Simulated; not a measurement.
Rf I, configuration [Rn] 5f14 6d2 7s2 (the NIST ground configuration).

Method: scalar-relativistic Kohn-Sham, PBE, spin-unpolarised, spherical densities, point nucleus; hard spherical wall at 12 bohr; computed with a radial shooting solver on a logarithmic mesh with Libxc functionals.

Energy parts (hartree):
total: -38524.7895
kinetic: 48611.1216
electron-nucleus: -100578.5928
Hartree: 14036.1332
exchange-correlation: -593.4515

Orbitals (lengths in bohr, moments of r in powers of bohr; <r^-3> diverges for s and p1/2; r(max) is where P^2 peaks):
orbital,occ.,eigenvalue (hartree),r(max),<r^2>,<r^-3>,<r>
1s,2,-5818.039,0.006308,0.0001797,-,0.01119
2s,2,-1143.278,0.03932,0.002643,-,0.04696
2p,6,-896.9920,0.03521,0.002577,81830,0.04577
3s,2,-299.5036,0.1126,0.01705,-,0.1218
3p,6,-233.0709,0.1191,0.01950,20860,0.1295
3d,10,-186.9955,0.09804,0.01646,2028,0.1187
4s,2,-81.62625,0.2497,0.07683,-,0.2609
4p,6,-60.09524,0.2740,0.09386,5845,0.2876
4d,10,-42.53221,0.2764,0.1013,529.7,0.2969
4f,14,-25.23774,0.2350,0.09407,123.3,0.2851
5s,2,-19.33538,0.5041,0.3072,-,0.5242
5p,6,-12.36019,0.5696,0.4038,1560,0.5998
5d,10,-6.22504,0.6318,0.5374,120.3,0.6881
6s,2,-2.85246,1.043,1.447,-,1.138
6p,6,-1.22568,1.282,2.406,239.9,1.460
5f,14,-0.64037,0.7414,1.071,16.33,0.9420
7s,2,-0.21496,2.756,12.18,-,3.273
6d,2,-0.07740,1.952,9.924,5.661,2.836
7p,0,-0.04060,4.260,29.38,12.28,5.106
7d,0,0.07306,7.697,56.66,1.119,7.183
6f,0,0.11673,7.882,60.76,0.01471,7.601

The highest occupied level is 6d at -2.106 eV. The pressure on the wall is 0.00282 GPa.

Run time: the calculation behind this took 0.38 s (wall time) on one thread (processor not recorded).
